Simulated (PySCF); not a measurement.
Someone meant to run CCSD/STO-3G run with PySCF on H₆Al₂O₂, singlet, at a GFN2-xTB geometry (such geometries of metal compounds can be far from the true shape).

The PySCF input:
```python
from pyscf import gto, scf, cc

mol = gto.Mole()
mol.atom = '''
Al
Al 1 2.755530
O  2 1.837160 1 41.414584
H  3 0.956563 2 131.414584 1 179.999999
H  1 1.537990 3 110.079684 4 71.189597
H  1 1.537990 5 125.509026 3 135.225870
O  1 1.837160 5 110.079685 6 135.225870
H  7 0.956563 1 131.414584 5 -71.189596
H  2 1.537990 3 110.079684 4 -71.189597
H  2 1.537990 9 125.509026 3 -135.225871
'''
mol.basis = 'sto-3g'
mol.verbose = 4
mol.charge = 1
mol.build()

mf = scf.RHF(mol)
mf.kernel()

mycc = cc.CCSD(mf)
mycc.kernel()
print('E(CCSD) = %.10f' % mycc.e_tot)
mf.analyze()
```

It wrote (shortened):

```
Traceback (most recent call last):
  File "input.py", line 19, in <module>
  File "site-packages/pyscf/gto/mole.py", line 2604, in build
  File "site-packages/pyscf/gto/mole.py", line 2392, in nelec
RuntimeError: Electron number 47 and spin 0 are not consistent
Note mol.spin = 2S = Nalpha - Nbeta, not 2S+1
```

Why isn't this the intended calculation, and what should change?

The charge was typed as 1. The program stops before any SCF cycle: `RuntimeError: Electron number 47 and spin 0 are not consistent`. Mend: charge=0.
```diff
 mol.basis = 'sto-3g'
-mol.charge = 1
 mol.build()
```
The mended run converges to -629.58248 Eh.
